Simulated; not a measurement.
A set of 12 reactions (ligand exchange), with CCSD(T)/CBS values in kJ/mol:

```csv
reaction,ΔE
`N[SiH2][CH2][GaH2]` + `N[SiH](O)O` → `N[SiH2]O[SiH](N)O` + `[CH3][GaH2]`,-114.9
`[NH2][Nb]([OH])(=[S])[Cl]` + CH₃OH → `C[O][Nb]([NH2])(=[S])[Cl]` + H₂O,-20.2
`C[O][Al]([CH3])[Cl]` + HCl → `C[O][Al]([Cl])[Cl]` + CH₄,-153.7
`C/[C]([AlH2])=C\O` + H₂S → `[AlH2][SH]` + `C/C=C/O`,-97.5
`BN[CH2][GaH2]` + `[GeH3][TeH]` → `[GaH2][Te][GeH3]` + `BNC`,-154.3
`[NH2][Nb]([OH])(=[S])[Cl]` + HCl → `[NH2][Nb](=[S])([Cl])[Cl]` + H₂O,-33.5
`C[N](C)[Zn][OH]` + HCl → `C[N](C)[Zn][Cl]` + H₂O,-99.5
`BN[CH2][GaH2]` + `OB1CO1` → `BOB1CO1` + `N[CH2][GaH2]`,38.2
`C[SiH2][Zn][F]` + `CNC` → `C[N](C)[Zn][F]` + `C[SiH3]`,35.6
`C[O][Al]([NH2])[SH]` + H₂S → `C[O][Al]([SH])[SH]` + NH₃,-26.6
`C[SiH2][Zn][F]` + `N[SiH3]` → `C[SiH2]N[SiH3]` + `[F][ZnH]`,-32.7
`[NH2][Nb]([OH])(=[S])[Cl]` + NH₃ → `[NH2][Nb]([NH2])([OH])=[S]` + HCl,88.7
```

Isolated molecules relaxed with PBE0-D4/def2-TZVP; ΔE leaves out vibrations. CBS: MP2 limit from def2 TZ/QZ plus the TZ coupled-cluster correction, frozen cores. This one scheme is used for every species. Double bonds are as drawn, so ΔE can hold a change between cis and trans. Functionals use def2-TZVPP. B3LYP here is the variant with VWN-RPA as its local correlation; programs differ in this. def2 core potentials past Kr. For Ga, Ge, Nb, Te outer-core shells are correlated without core-valence functions, which leaves a few kJ/mol of doubt a bond. Scalar relativity is left out up to krypton. One conformer a species, not always the lowest.

Task: Give the mean, mean absolute and largest difference (level minus CCSD(T)/CBS, kJ/mol) for: PBE-D4, r2SCAN-D4, ωB97X-V, ωB97M-V, B2PLYP, PBE, r2SCAN, PBE0, B3LYP, CCSD/def2-TZVPP, HF/def2-QZVPP, SCS-MP2/def2-QZVPP, HF/CBS(def2), CCSD/CBS(def2). (Estimate.)

Result: The calculation gave: 
| level | mean | mean absolute | largest |
| --- | --- | --- | --- |
| PBE-D4 | 6.9 | 7.9 | 15.4 |
| r2SCAN-D4 | 2.4 | 3.7 | 6.9 |
| ωB97X-V | 2.2 | 3.8 | 13.8 |
| ωB97M-V | 2.6 | 4.1 | 10.1 |
| B2PLYP | 1.3 | 2.5 | 7.3 |
| PBE | 8.0 | 8.8 | 20.5 |
| r2SCAN | 2.7 | 3.9 | 7.2 |
| PBE0 | 4.4 | 5.7 | 15.0 |
| B3LYP | 3.9 | 5.0 | 10.3 |
| CCSD/def2-TZVPP | 0.1 | 3.9 | 7.8 |
| HF/def2-QZVPP | -6.6 | 11.3 | -22.0 |
| SCS-MP2/def2-QZVPP | -1.9 | 4.2 | -10.2 |
| HF/CBS(def2) | -6.6 | 11.3 | -22.2 |
| CCSD/CBS(def2) | -0.5 | 2.1 | 3.5 |

The largest T1 diagnostic in the set is 0.023, for `[NH2][Nb]([NH2])([OH])=[S]` (customary mark 0.02).

CCSD(T)/CBS is a level of theory with its own doubt, and the functionals carry their triple-zeta basis error, so these figures describe this set and don't rank the functionals.

Wall-clock times of runs on species here (2 to 14 atoms): PBE-D4/def2-TZVPP single point (37 runs), 0.2 to 5.5 s each on 2 to 8 threads, plus one NVIDIA H100 GPU for 2 of the runs; wB97X-V/def2-TZVPP single point (37 runs), 0.45 to 14 s each on 2 to 8 threads, plus one NVIDIA H100 GPU for 2 of the runs; MP2/def2-QZVPP single point (22 runs), 3.5 to 33 s each on 2 to 4 threads, plus one NVIDIA H100 GPU for 3 of the runs; PBE0-D4/def2-TZVP vibrational analysis (35 runs), 0.8 s to 4.3 min each on 2 to 8 threads, plus one NVIDIA H100 GPU for one of the runs. They ran on various AMD EPYC, Arm Neoverse and Intel Xeon processors (where recorded). Some hosts and some GPUs were shared, so the times are rough. The program was a development build.
